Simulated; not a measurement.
Reactions of C₂H₇InOS (`CS[CH](O)[InH2]`).

Program: an electronic-structure code. Geometries: PBE0-D4/def2-TZVP. ΔE: electronic, gas phase. CCSD(T)/CBS is the MP2 limit (def2-TZVPP, def2-QZVPP) plus CCSD(T) − MP2 in def2-TZVPP, frozen cores. This one scheme is used for every species. DFT in def2-TZVPP. B3LYP here is the variant with VWN-RPA as its local correlation; programs differ in this. Elements past krypton have def2 core potentials. For In outer-core shells are correlated without core-valence functions, which leaves a few kJ/mol of doubt a bond. One conformer a species, not always the lowest. Close contacts that the SMILES don't draw, and that count in the energies: In···S 2.82 Å in `CS[CH](O)[InH2]`.

```
                                                                 reaction  CCSD(T)/CBS(def2) (kJ/mol)
                           `CS[CH](O)[InH2]` + H₂O → `CSC(O)O` + `[InH3]`                          38
                                  `CS[CH](O)[InH2]` → `C[CH](O)[InH][SH]`                        -142
`CS[CH](O)[InH2]` + `[SiH3]C(Cl)Cl` → `Cl[CH](Cl)[InH2]` + `CSC(O)[SiH3]`                           8
             `CS[CH](O)[InH2]` + `C=C(F)S` → `C=[C](F)[InH2]` + `CSC(O)S`                          -5
      `CS[CH](O)[InH2]` + `[SiH3]NC=S` → `S=C[NH][InH2]` + `CSC(O)[SiH3]`                           ?
```

(1) Fill in the missing values. (An estimate is asked.)

Largest T1 diagnostic: 0.018, for `S=C[NH][InH2]`.

## Answers

(1) Computed: `CS[CH](O)[InH2]` + `[SiH3]NC=S` → `S=C[NH][InH2]` + `CSC(O)[SiH3]`: +2.6 kJ/mol.

Wall times of runs on species here (3 to 13 atoms): PBE0-D4/def2-TZVPP single point (13 runs), 0.2 to 7 s each on 2 to 4 threads, plus one NVIDIA H100 GPU for 2 of the runs; PBE0-D4/def2-TZVP vibrational analysis (8 runs), 0.8 s to 2.9 min each on 2 to 4 threads. They ran on various AMD EPYC, Arm Neoverse and Intel Xeon processors (where recorded). Some hosts and some GPUs were shared, so the times are rough. The program was a development build.
